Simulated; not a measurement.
The gradient vanishes at this geometry of H5NSi2.

```xyz
8

N      0.2364    -0.2040    -0.3669
Si     1.7788     0.1137    -0.1800
Si    -1.4112    -0.1260     0.0869
H      2.7925    -0.3790    -1.1562
H      2.4038     0.9031     0.9299
H     -1.6310    -0.7393     1.4383
H     -2.2763    -0.8622    -0.8897
H     -1.8931     1.2939     0.1377
```
Charge 0, spin multiplicity 1.

Question: A frequency calculation with PBE/def2-TZVP, restricted follows. What does it show?

Answer: First-order saddle, 102i cm⁻¹. Harmonic wavenumbers (cm⁻¹): 102i, 61, 198, 589, 598, 647, 686, 686, 900, 929, 937, 983, 1323, 2130, 2132, 2137, 2147, 2183. The lowest imaginary mode moves mainly H5, H7, H6, H8, H4. Stepping along it and relaxing lowers the energy by 2.70 kJ/mol: the bonds are kept (that point against this one: sorted bond angles differing by up to 12°; H–Si–N–Si torsions 0/121/180° against 0/60/180°), and the point group is then Cs (minimum). Another start of this set ends 30.97 kJ/mol lower than the final point (N1[SiH2][SiH2]1; C2v).
